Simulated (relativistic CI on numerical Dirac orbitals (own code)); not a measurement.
Radial Dirac CI calculation of Fr⁺.

Command:

```sh
python run_levels.py task.json out
```

Input:

```
atom Fr  Z=87  charge=1  electrons=86
nucleus A=223  rms_radius_fm=5.6951
hamiltonian dirac-coulomb  breit=on  qed=on  c_scale=1
orbitals kli  potential=per-configuration
slater_scale 1
correlation none
mixing on
grid step=0.0125 r_max=64.85
scf mixing=0.4 start=green max_iterations=150 tolerance=2e-08 node_fill=0.05
configurations
  [Xe] 4f14 5d10 6s2 6p6
  [Xe] 4f14 5d10 6s2 6p5 6d
end
```

Output:

```
SCF 1: [Xe] 4f14 5d10 6s2 6p6
 iter      energy (Ha)   residual   last orbital (Ha)
    1    -24280.667126   2.43e+00     -1.15110
    2    -24305.267181   8.48e-01     -0.75167
    3    -24307.496472   3.15e-01     -0.70429
    4    -24307.767023   6.64e-02     -0.76219
    5    -24307.769575   3.89e-02     -0.75529
    6    -24307.768094   6.71e-03     -0.74116
    7    -24307.769177   8.32e-04     -0.74355
    8    -24307.769324   2.13e-04     -0.74376
    9    -24307.769295   3.24e-05     -0.74370
   10    -24307.769299   1.38e-06     -0.74372
   11    -24307.769299   2.85e-07     -0.74372
   12    -24307.769299   1.30e-08     -0.74372
SCF 2: [Xe] 4f14 5d10 6s2 6p5 6d
 iter      energy (Ha)   residual   last orbital (Ha)
    1    -24280.625482   2.41e+00     -0.40303
    2    -24304.750167   8.48e-01     -0.27138
    3    -24306.976282   3.17e-01     -0.26309
    4    -24307.249541   5.10e-02     -0.28032
    5    -24307.249516   1.74e-02     -0.27568
    6    -24307.249757   1.94e-03     -0.27300
    7    -24307.250043   1.54e-03     -0.27313
    8    -24307.250267   8.60e-05     -0.27325
    9    -24307.250260   3.05e-05     -0.27325
   10    -24307.250260   1.31e-06     -0.27324
   11    -24307.250260   7.75e-07     -0.27324
   12    -24307.250260   4.88e-08     -0.27324
   13    -24307.250260   3.46e-08     -0.27324
   14    -24307.250260   2.46e-08     -0.27324
   15    -24307.250260   6.65e-09     -0.27324
orbital energies (Ha): 5s -8.3940  5p1/2 -6.5228  5p3/2 -5.2251  5d3/2 -2.5274  5d5/2 -2.3486  6s -1.3714  6p1/2 -0.9088  6p3/2 -0.7437
configuration averages (Ha): Dirac-Coulomb, Breit, QED
  6p6                         -24307.769299   30.632447   21.314770
  6p5 6d                      -24307.250260   30.631337   21.314767
levels: no., configuration, term, J, E (cm-1), weight
   1 6p6                    1S   0                0.0  1.00
   2 6p5 6d                 3P*  0            92126.2  1.00
   3 6p5 6d                 3P*  1            94202.1  0.88
   4 6p5 6d                 3F*  4            96676.4  1.00
   5 6p5 6d                 3P*  2            97473.1  0.61
   6 6p5 6d                 3F*  3            98799.5  0.62
   7 6p5 6d                 1D*  2           101294.6  0.45
   8 6p5 6d                 3D*  3           102956.7  0.62
   9 6p5 6d                 3D*  1           115322.5  0.60
  10 6p5 6d                 3F*  2           138040.9  0.70
  11 6p5 6d                 3D*  2           139125.9  0.42
  12 6p5 6d                 3F*  3           140282.3  0.38
  13 6p5 6d                 1P*  1           151847.0  0.66
lowest total energy -24255.822081 Ha
end: converged
```

Against the reference input this run has: end of the grid at 64.85 bohr. The reference run ends at -24255.822081 Ha with Breit and QED terms. The change (end of the grid at 64.85 bohr) leaves the energy and the levels as they were.

With so few configurations and no correlation, terms lie too far apart (by 10 to 50 % or more near neutrality), their order can be wrong, and levels of other configurations are missing.
